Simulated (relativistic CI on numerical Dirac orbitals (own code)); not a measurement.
**Forbidden lines of Cf61+**

These numbers are calculated, not measured: Dirac-Coulomb-Breit CI, separate exchange-only KLI orbitals for each configuration, model QED (radiative potential, 1s self-energy scaled to tabulated hydrogen-like ionisation energies), unscaled Slater integrals (own radial code, finite nucleus).

Configurations in the expansion (outside the closed core [Ar] 3d10): 4s2 4p6 4d, 4s2 4p6 4f, 4s2 4p5 4d2, 4s2 4p5 4d 4f, 4s 4p6 4d2, 4s 4p6 4d 4f, 4s2 4p6 5s, 4s2 4p6 5p, 4s2 4p6 5d, 4s2 4p5 4d 5s, 4p6 4d2 4f, 4s2 4p6 5f, 4s 4p6 4f 5s, 4s2 4p5 4d 5p, 4s2 4p6 5g, 4s2 4p5 4d 5d, 4s 4p6 4d 5s, 4p6 4d3, 4p5 4d4, 4p5 4d3 4f, 4p6 4d 4f2, 4p6 4f3, 4p5 4d2 4f2, 4p5 4d 4f3, 4p6 4f2 5s, 4s 4p6 4f2, 4s 4p5 4f3, 4s 4p6 4f 5p, 4s 4p5 4f2 5p, 4p6 4f2 5p. Double excitations out of closed p, d and f shells are left out; levels of such configurations are missing from the list, as are those of other unlisted configurations, and high levels can miss mixing partners. These lack a partner that the ground configuration has and come out too high: 4s2 4p5 4d 5s, 4s2 4p5 4d 5p, 4s2 4p5 4d 5d, 4s2 4p6 5d, 4s2 4p6 5f.

```tsv
λ vac (Å)	Lower	Upper	Type	A (s⁻¹)	log gf
10.496	4s2 4p5 4d2 4D°_3/2 [3]	4s2 4p5 4d 5s 2F°_7/2 [223]	E2	1.34e+09	-3.75
10.511	4s2 4p5 4d2 4D°_5/2 [8]	4s2 4p5 4d 5s 4F°_9/2 [229]	E2	1.94e+09	-3.49
10.547	4s2 4p5 4d2 4F°_5/2 [5]	4s2 4p5 4d 5s 2F°_7/2 [223]	E2	3.15e+09	-3.38
10.550	4s2 4p5 4d2 4G°_9/2 [9]	4s2 4p5 4d 5s 4F°_9/2 [229]	E2	3.48e+09	-3.24
10.554	4s2 4p6 4d 2D_3/2 [1]	4s2 4p6 5s 2S_1/2 [175]	E2	1.25e+10	-3.38
10.561	4s2 4p5 4d2 2G°_7/2 [6]	4s2 4p5 4d 5s 2F°_7/2 [223]	E2	5.59e+09	-3.13
10.564	4s2 4p5 4d2 4F°_7/2 [10]	4s2 4p5 4d 5s 4F°_9/2 [229]	E2	3.54e+09	-3.23
10.599	4s2 4p5 4d2 4P°_5/2 [12]	4s2 4p5 4d 5s 4F°_9/2 [229]	E2	1.31e+09	-3.66
10.612	4s2 4p5 4d2 2H°_11/2 [13]	4s2 4p5 4d 5s 4F°_9/2 [229]	E2	2.95e+09	-3.30
10.683	4s2 4p5 4d2 2P°_3/2 [7]	4s2 4p5 4d 5s 2F°_7/2 [223]	E2	1.84e+09	-3.60
11.296	4s2 4p5 4d2 4G°_9/2 [9]	4s2 4p5 4d 5s 2F°_7/2 [223]	E2	2.62e+09	-3.40
11.356	4s2 4p5 4d2 4G°_11/2 [25]	4s2 4p5 4d 5s 4F°_9/2 [229]	E2	7.05e+09	-2.87
11.366	4s2 4p6 4d 2D_5/2 [2]	4s2 4p6 5s 2S_1/2 [175]	E2	1.68e+10	-3.19
11.368	4s2 4p5 4d2 2H°_11/2 [13]	4s2 4p5 4d 5s 2F°_7/2 [223]	E2	7.92e+09	-2.91
11.378	4s2 4p5 4d2 2G°_7/2 [14]	4s2 4p5 4d 5s 2F°_7/2 [223]	E2	1.95e+09	-3.52
11.434	4s2 4p5 4d2 4F°_9/2 [27]	4s2 4p5 4d 5s 4F°_9/2 [229]	E2	1.40e+09	-3.56
11.496	4s2 4p5 4d2 2G°_9/2 [19]	4s2 4p5 4d 5s 2F°_7/2 [223]	E2	1.95e+09	-3.51
11.496	4s2 4p5 4d2 2F°_7/2 [28]	4s2 4p5 4d 5s 4F°_9/2 [229]	E2	8.37e+08	-3.78
12.938	4s 4p6 4d2 4F_3/2 [124]	4p6 4d3 4P_3/2 [312]	E2	3.46e+09	-3.46
12.982	4s 4p6 4d2 4F_5/2 [125]	4p6 4d3 2G_7/2 [318]	E2	2.34e+09	-3.32
12.986	4s 4p6 4d2 4F_3/2 [124]	4p6 4d3 4F_5/2 [310]	E2	2.37e+09	-3.44
12.989	4s 4p6 4d2 4F_5/2 [125]	4p6 4d3 2H_9/2 [317]	E2	3.33e+09	-3.07
13.074	4s 4p6 4d2 4F_5/2 [125]	4p6 4d3 4F_5/2 [310]	E2	1.54e+09	-3.63
13.224	4s 4p6 4d2 4P_1/2 [126]	4p6 4d3 4F_5/2 [310]	E2	5.14e+08	-4.09
14.110	4s 4p6 4d2 4F_5/2 [128]	4p6 4d3 2H_9/2 [317]	E2	6.12e+08	-3.74
14.113	4s 4p6 4d2 4F_7/2 [127]	4p6 4d3 4P_3/2 [312]	E2	1.69e+09	-3.69
14.138	4s 4p6 4d2 4F_3/2 [124]	4p6 4d3 2D_3/2 [289]	E2	1.16e+09	-3.86
14.154	4s 4p6 4d2 4F_5/2 [128]	4p6 4d3 4P_3/2 [312]	E2	1.30e+09	-3.81
14.170	4s 4p6 4d2 4F_7/2 [127]	4p6 4d3 4F_5/2 [310]	E2	2.65e+09	-3.32
14.237	4s 4p6 4d2 2G_9/2 [130]	4p6 4d3 2H_9/2 [317]	E2	1.89e+09	-3.24
14.243	4s 4p6 4d2 4F_5/2 [125]	4p6 4d3 2D_3/2 [289]	E2	5.05e+09	-3.21
14.252	4s 4p6 4d2 4P_3/2 [129]	4p6 4d3 4F_5/2 [310]	E2	5.94e+08	-3.96
14.316	4s 4p6 4d2 2F_5/2 [131]	4p6 4d3 2H_9/2 [317]	E2	7.72e+08	-3.62
14.376	4s 4p6 4d2 2G_7/2 [132]	4p6 4d3 2H_9/2 [317]	E2	1.77e+09	-3.26
14.420	4s 4p6 4d2 2F_5/2 [131]	4p6 4d3 4F_5/2 [310]	E2	7.16e+08	-3.87
14.420	4s 4p6 4d2 4P_1/2 [126]	4p6 4d3 2D_3/2 [289]	E2	1.17e+09	-3.84
28.415	4s2 4p5 4d 4f 4I_15/2 [79]	4s2 4p5 4d 4f 2I_13/2 [168]	M1	3.86e+08	-3.18
28.614	4s2 4p5 4d2 4G°_11/2 [25]	4s2 4p5 4d2 2G°_9/2 [120]	M1	4.04e+08	-3.30
28.663	4s2 4p5 4d2 2D°_5/2 [26]	4s2 4p5 4d2 2F°_5/2 [122]	M1	1.25e+08	-4.03
28.972	4s2 4p5 4d2 2H°_11/2 [13]	4s2 4p5 4d2 2H°_9/2 [110]	M1	3.96e+08	-3.30
29.113	4s2 4p5 4d2 4F°_9/2 [27]	4s2 4p5 4d2 2G°_9/2 [120]	M1	1.96e+08	-3.60
29.249	4s2 4p5 4d2 2F°_7/2 [28]	4s2 4p5 4d2 2F°_5/2 [122]	M1	3.84e+08	-3.53
29.418	4s2 4p5 4d2 2P°_3/2 [30]	4s2 4p5 4d2 2P°_1/2 [123]	M1	4.76e+08	-3.91
29.606	4s2 4p5 4d 4f 4H_13/2 [90]	4s2 4p5 4d 4f 2I_13/2 [168]	M1	1.91e+08	-3.45
29.819	4s2 4p5 4d2 2G°_9/2 [19]	4s2 4p5 4d2 2H°_9/2 [110]	M1	1.83e+08	-3.61
```

Terms are leading LS components. Brackets give the number of a level in order of energy, since labels repeat. The list gives strong lines, with weight on those to low levels, among the lowest 400 of 8280 levels, so that lines to higher ones, which can be the strongest, are missing. Levels whose partners in the same complex of configurations lie outside the list can be far off, and so can their lines. Rates are taken at the computed energies, electric ones in the length gauge.

At this charge energies of transitions that change n are usually good to better than 1 %, and those within a shell (Δn = 0) to a few per cent.

LS names give the leading component of a level, which can be under half, so a name can repeat, a term be missing and a line seem to break the LS rules.

Run time: the run behind this took 22 s on one thread of Arm Neoverse N1. The host was shared with other jobs.
